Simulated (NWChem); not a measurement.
Molecule: CH₃NO₂Si; SMILES O[Si@H]1N=CO1

```xyz
8

O     -0.0312    -1.8573    -0.4369
Si     0.0261    -0.4549     0.4034
N      1.1247     0.8500    -0.0770
C      0.0329     1.4965    -0.2753
O     -1.1151     0.7878    -0.0813
H      0.1283    -1.8311    -1.3860
H     -0.0930    -0.8130     1.8278
H     -0.0824     2.5519    -0.5703
```
Atoms are numbered in this order, from 1.

Computed with NWChem. Pople sets run with spherical d functions. Structure relaxed at the PBE0/def2-SVP level. Atomic charges in e: unrestrained fits to the electrostatic potential beside Mulliken populations; buried atoms are poorly determined by the fit.

For level B3LYP/def2-SVP:

```
Item          Result
------------  ------
ESP O1         -0.71
Mulliken O1    -0.36
ESP Si2         1.23
Mulliken Si2    0.74
Mulliken N3    -0.35
Mulliken C4     0.25
Mulliken O5    -0.42
```

Question: What are these values for level Hartree-Fock/6-31G*?

Answer: The ESP O1 is -0.83. The Mulliken O1 comes out as -0.87 and the ESP Si2 is 1.40. The Mulliken Si2 is 1.28, the Mulliken N3 is -0.67 and the Mulliken C4 comes out as 0.43. The Mulliken O5 is -0.75.
